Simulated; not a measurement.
Relaxation of C2H9FSi2 (intended: SMILES C[Si](C)(F)[SiH3]; all coordinates scaled by 1.40). Method: PBE/def2-TZVP, restricted.

Input:
```yaml
crystal:
  periodic: [false, false, false]
  atoms:
    - { symbol: C, position_ang: [1.4256, -2.0799, -0.4181] }
    - { symbol: Si, position_ang: [0.3852, 0.0576, 0.6662] }
    - { symbol: C, position_ang: [1.1779, 2.1754, -0.6429] }
    - { symbol: F, position_ang: [1.0763, 0.2168, 2.9176] }
    - { symbol: Si, position_ang: [-2.7317, -0.1303, 0.5422] }
    - { symbol: H, position_ang: [0.9685, -2.1833, -1.8989] }
    - { symbol: H, position_ang: [0.9509, -3.3376, 0.3595] }
    - { symbol: H, position_ang: [2.9747, -1.9879, -0.3593] }
    - { symbol: H, position_ang: [0.5562, 3.4444, 0.0012] }
    - { symbol: H, position_ang: [0.721, 2.0691, -2.1235] }
    - { symbol: H, position_ang: [2.7269, 2.27, -0.5842] }
    - { symbol: H, position_ang: [-3.3247, -0.2688, -1.424] }
    - { symbol: H, position_ang: [-3.3558, -1.8006, 1.5707] }
    - { symbol: H, position_ang: [-3.5511, 1.5552, 1.3934] }
basis:
  gaussian: { orbitals: def2-TZVP }
hamiltonian:
  xc: pbe
magnetization:
  spin_polarized: false
relax:
  f_tol: 0.004
  max_steps: 150
  escape_saddle: false
```

Output:

```
[...]
relax step   6: F+E_penalty+E_count = -20681.26176563 eV  Δ(F+E_penalty+E_count) = -1.556e0 eV  max|allowed force component| = 1.091e0 eV/Å  Δτ_max = 0.1949 Å  (30 SCF iters, accepted)
these checks for a lower state are left out or cut short: starts, cluster_reference, orbital_swaps, neighbouring_geometries, increment
integrals: 0.16 GiB planned
1416 factors; their error is unknown
mean field: 0.99 GiB planned
mean field evaluation 64: about -20682.2640 eV, gradient 8.7e0 eV
mean field -20682.45920006 eV, -760.0663565278 hartree, gradient 8.8e-6 eV, S^2 0.000000; 0 other end points of the search recorded, 0 dependent functions left out
the calculation of the forces begins
reference -20682.45925382 eV, -760.0663585036 hartree; 29, 29 occupied and 192, 192 virtual orbitals, 1416 factors
relax step   7: F+E_penalty+E_count = -20682.45920006 eV  Δ(F+E_penalty+E_count) = -1.197e0 eV  max|allowed force component| = 7.796e-1 eV/Å  Δτ_max = 0.1952 Å  (30 SCF iters, accepted)
these checks for a lower state are left out or cut short: starts, cluster_reference, orbital_swaps, neighbouring_geometries, increment
integrals: 0.16 GiB planned
1416 factors; their error is unknown
mean field: 1.02 GiB planned
mean field -20683.29039795 eV, -760.0969024870 hartree, gradient 6.9e-6 eV, S^2 0.000000; 0 other end points of the search recorded, 0 dependent functions left out
the calculation of the forces begins
reference -20683.29045042 eV, -760.0969044152 hartree; 29, 29 occupied and 192, 192 virtual orbitals, 1416 factors
relax step   8: F+E_penalty+E_count = -20683.29039795 eV  Δ(F+E_penalty+E_count) = -8.312e-1 eV  max|allowed force component| = 5.126e-1 eV/Å  Δτ_max = 0.1934 Å  (30 SCF iters, accepted)
these checks for a lower state are left out or cut short: starts, cluster_reference, orbital_swaps, neighbouring_geometries, increment
integrals: 0.16 GiB planned
1416 factors; their error is unknown
mean field: 1.03 GiB planned
mean field -20683.66392441 eV, -760.1106293310 hartree, gradient 2.3e-5 eV, S^2 0.000000; 0 other end points of the search recorded, 0 dependent functions left out
the calculation of the forces begins
reference -20683.66397643 eV, -760.1106312429 hartree; 29, 29 occupied and 192, 192 virtual orbitals, 1416 factors
relax step   9: F+E_penalty+E_count = -20683.66392441 eV  Δ(F+E_penalty+E_count) = -3.735e-1 eV  max|allowed force component| = 2.960e-1 eV/Å  Δτ_max = 0.1950 Å  (30 SCF iters, accepted)
these checks for a lower state are left out or cut short: starts, cluster_reference, orbital_swaps, neighbouring_geometries, increment
integrals: 0.16 GiB planned
1416 factors; their error is unknown
mean field: 1.04 GiB planned
mean field -20683.72034398 eV, -760.1127027122 hartree, gradient 1.3e-5 eV, S^2 0.000000; 0 other end points of the search recorded, 0 dependent functions left out
the calculation of the forces begins
reference -20683.72039565 eV, -760.1127046110 hartree; 29, 29 occupied and 192, 192 virtual orbitals, 1416 factors
relax step  10: F+E_penalty+E_count = -20683.72034398 eV  Δ(F+E_penalty+E_count) = -5.642e-2 eV  max|allowed force component| = 7.236e-1 eV/Å  Δτ_max = 0.1799 Å  (30 SCF iters, accepted)
these checks for a lower state are left out or cut short: starts, cluster_reference, orbital_swaps, neighbouring_geometries, increment
integrals: 0.16 GiB planned
1416 factors; their error is unknown
mean field: 1.04 GiB planned
mean field evaluation 96: about -20683.7434 eV, gradient 2.8e-3 eV
mean field -20683.74338804 eV, -760.1135495658 hartree, gradient 2.5e-5 eV, S^2 0.000000; 0 other end points of the search recorded, 0 dependent functions left out
the calculation of the forces begins
reference -20683.74343972 eV, -760.1135514648 hartree; 29, 29 occupied and 192, 192 virtual orbitals, 1416 factors
relax step  11: F+E_penalty+E_count = -20683.74338804 eV  Δ(F+E_penalty+E_count) = -2.304e-2 eV  max|allowed force component| = 6.480e-2 eV/Å  Δτ_max = 0.0400 Å  (31 SCF iters, accepted)
these checks for a lower state are left out or cut short: starts, cluster_reference, orbital_swaps, neighbouring_geometries, increment
integrals: 0.16 GiB planned
1416 factors; their error is unknown
mean field: 1.04 GiB planned
mean field -20683.74554775 eV, -760.1136289336 hartree, gradient 2.4e-5 eV, S^2 0.000000; 0 other end points of the search recorded, 0 dependent functions left out
the calculation of the forces begins
reference -20683.74559931 eV, -760.1136308283 hartree; 29, 29 occupied and 192, 192 virtual orbitals, 1416 factors
relax step  12: F+E_penalty+E_count = -20683.74554775 eV  Δ(F+E_penalty+E_count) = -2.160e-3 eV  max|allowed force component| = 8.288e-2 eV/Å  Δτ_max = 0.0351 Å  (31 SCF iters, accepted)
these checks for a lower state are left out or cut short: starts, cluster_reference, orbital_swaps, neighbouring_geometries, increment
integrals: 0.16 GiB planned
1416 factors; their error is unknown
mean field: 1.04 GiB planned
mean field -20683.74722137 eV, -760.1136904378 hartree, gradient 2.4e-5 eV, S^2 0.000000; 0 other end points of the search recorded, 0 dependent functions left out
the calculation of the forces begins
reference -20683.74727283 eV, -760.1136923290 hartree; 29, 29 occupied and 192, 192 virtual orbitals, 1416 factors
relax step  13: F+E_penalty+E_count = -20683.74722137 eV  Δ(F+E_penalty+E_count) = -1.674e-3 eV  max|allowed force component| = 3.021e-2 eV/Å  Δτ_max = 0.0343 Å  (30 SCF iters, accepted)
these checks for a lower state are left out or cut short: starts, cluster_reference, orbital_swaps, neighbouring_geometries, increment
integrals: 0.16 GiB planned
1416 factors; their error is unknown
mean field: 1.04 GiB planned
mean field -20683.74735480 eV, -760.1136953414 hartree, gradient 2.5e-5 eV, S^2 0.000000; 0 other end points of the search recorded, 0 dependent functions left out
the calculation of the forces begins
reference -20683.74740623 eV, -760.1136972313 hartree; 29, 29 occupied and 192, 192 virtual orbitals, 1416 factors
relax step  14: F+E_penalty+E_count = -20683.74735480 eV  Δ(F+E_penalty+E_count) = -1.334e-4 eV  max|allowed force component| = 4.168e-3 eV/Å  Δτ_max = 0.0091 Å  (32 SCF iters, accepted)
these checks for a lower state are left out or cut short: starts, cluster_reference, orbital_swaps, neighbouring_geometries, increment
integrals: 0.16 GiB planned
1416 factors; their error is unknown
mean field: 1.04 GiB planned
mean field -20683.74736261 eV, -760.1136956283 hartree, gradient 1.4e-5 eV, S^2 0.000000; 0 other end points of the search recorded, 0 dependent functions left out
the calculation of the forces begins
reference -20683.74741403 eV, -760.1136975182 hartree; 29, 29 occupied and 192, 192 virtual orbitals, 1416 factors
relax step  15: F+E_penalty+E_count = -20683.74736261 eV  Δ(F+E_penalty+E_count) = -7.807e-6 eV  max|allowed force component| = 1.190e-3 eV/Å  Δτ_max = 0.0024 Å  (23 SCF iters, accepted)
integrals: 0.16 GiB planned
1416 factors; their error is unknown
mean field: 1.04 GiB planned
mean field evaluation 128: about -20667.2638 eV, gradient 8.7e1 eV
mean field -20683.74736261 eV, -760.1136956283 hartree, gradient 1.8e-5 eV, S^2 0.000000; 1 other end points of the search recorded, 0 dependent functions left out
the calculation of the forces begins
reference -20683.74741403 eV, -760.1136975182 hartree; 29, 29 occupied and 192, 192 virtual orbitals, 1416 factors
Total energy: -20683.74741403 eV, -760.1136975182 hartree
Atom 0 at     1.078380    -1.507541    -0.296845 Å, force     0.000647     0.000725     0.000694 eV/Å
Atom 1 at     0.295455     0.039330     0.418806 Å, force     0.001190     0.000046    -0.000449 eV/Å
Atom 2 at     0.898518     1.582634    -0.460093 Å, force     0.000723    -0.000569     0.000762 eV/Å
Atom 3 at     0.766664     0.149290     1.981102 Å, force     0.000146    -0.000016    -0.000467 eV/Å
Atom 4 at    -2.062910    -0.097882     0.419869 Å, force    -0.000312    -0.000055    -0.000699 eV/Å
Atom 5 at     0.787568    -1.638928    -1.350145 Å, force    -0.000529     0.000061     0.000139 eV/Å
Atom 6 at     0.767344    -2.405375     0.255702 Å, force    -0.000283    -0.000402     0.000144 eV/Å
Atom 7 at     2.176154    -1.440002    -0.252403 Å, force    -0.000436     0.000148    -0.000174 eV/Å
Atom 8 at     0.482323     2.491478    -0.002992 Å, force    -0.000328     0.000380     0.000103 eV/Å
Atom 9 at     0.600905     1.568155    -1.519571 Å, force    -0.000520    -0.000107     0.000148 eV/Å
Atom 10 at     1.996442     1.647598    -0.415512 Å, force    -0.000414    -0.000215    -0.000155 eV/Å
Atom 11 at    -2.569110    -0.201757    -0.988469 Å, force    -0.000096     0.000003     0.000149 eV/Å
Atom 12 at    -2.538417    -1.304678     1.169223 Å, force     0.000101     0.000084    -0.000101 eV/Å
Atom 13 at    -2.679415     1.117779     1.041228 Å, force     0.000111    -0.000082    -0.000092 eV/Å
Dipole moment:     0.120873    -0.012019    -0.360690 e Å
```

Vibrations at the relaxed geometry, end of the output:

```
Atom 6 at     0.767344    -2.405375     0.255702 Å, force    -0.000267    -0.000404     0.000127 eV/Å
Atom 7 at     2.176154    -1.440002    -0.252403 Å, force    -0.000423     0.000138    -0.000159 eV/Å
Atom 8 at     0.482323     2.491478    -0.002992 Å, force    -0.000312     0.000381     0.000085 eV/Å
Atom 9 at     0.600905     1.568155    -1.519571 Å, force    -0.000512    -0.000138     0.000129 eV/Å
Atom 10 at     1.996442     1.647598    -0.415512 Å, force    -0.000401    -0.000201    -0.000141 eV/Å
Atom 11 at    -2.569110    -0.201757    -0.988469 Å, force    -0.000100     0.000002     0.000142 eV/Å
Atom 12 at    -2.538417    -1.304678     1.169223 Å, force     0.000119     0.000089    -0.000102 eV/Å
Atom 13 at    -2.679415     1.117779     1.041228 Å, force     0.000128    -0.000084    -0.000092 eV/Å
Dipole moment:     0.120868    -0.012019    -0.360686 e Å
Vibrations: 84.89 124.58 127.31 137.16 157.12 197.87 227.57 243.96 399.95 471.69 475.99 637.31 669.96 721.65 753.21 768.21 802.34 852.37 863.63 905.34 908.27 1229.55 1235.64 1395.86 1398.71 1404.08 1412.91 2140.98 2154.33 2160.47 2969.15 2969.84 3046.85 3048.81 3058.00 3058.26 cm⁻¹, zero-point energy 2.678915 eV
```

Outcome: the intended bonds are there; minimum. Bonds are judged by distance (1.2 times the sum of covalent radii, 1.32 for bridging hydrogen, 1.5 where pieces are held stiffly; atoms across a flat four-ring of two O, N, S or halogen bridges, and doubly bridged s-block atoms, are not joined).
